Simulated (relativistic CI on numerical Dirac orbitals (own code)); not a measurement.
**Am²⁷⁺: q coefficients**

Method of calculation: Dirac-Coulomb-Breit CI, separate exchange-only KLI orbitals for each configuration, derivatives by finite differences, unscaled Slater integrals, QED left out (own radial code, finite nucleus).

Configurations in the expansion (outside the closed core [Kr] 4d10 4f14): 5s2 5p6, 5s2 5p5 5d, 5s 5p6 5d, 5s2 5p5 5f, 5s 5p6 5f, 5p6 5d2, 5p5 5d3, 5p5 5d2 5f. Double excitations out of closed p, d and f shells are left out; levels of such configurations are missing from the list, as are those of other unlisted configurations, and high levels can miss mixing partners.

With x = (α/α₀)² − 1 an excitation energy changes as ω = ω₀ + qx; K = 2q/ω₀ is the relative enhancement. Terms are leading LS components, so labels can repeat.

Lowest level 5s2 5p6 1S_0.

| Level | ω₀ (cm⁻¹) | q (cm⁻¹) |
| --- | --- | --- |
| 5s2 5p5 5d 3P°_0 | 854687 | 42330 |
| 5s2 5p5 5d 3P°_1 | 880003 | 50600 |
| 5s2 5p5 5d 3F°_3 | 895490 | 44560 |
| 5s2 5p5 5d 3D°_2 | 902340 | 44730 |
| 5s2 5p5 5d 3F°_4 | 990135 | 160300 |
| 5s2 5p5 5d 1D°_2 | 1003550 | 160400 |
| 5s2 5p5 5d 3D°_3 | 1031995 | 158700 |
| 5s2 5p5 5d 1P°_1 | 1126745 | 184000 |
| 5s2 5p5 5d 3F°_2 | 1544264 | 995900 |
| 5s2 5p5 5d 1P°_1 | 1649766 | 952300 |
| 5s2 5p5 5d 3P°_2 | 1662988 | 1.113e+06 |
| 5s2 5p5 5d 3F°_3 | 1674984 | 1.111e+06 |
| 5s2 5p5 5f 3D_1 | 2074172 | 427200 |

At this charge energies of transitions that change n are usually good to better than 1 %, and those within a shell (Δn = 0) to a few per cent.

(1) Which transition from the lowest level has the largest |K|?

Answers

(1) 5s2 5p5 5d 3P°_2 at 1662988 cm⁻¹, K = 1.34.
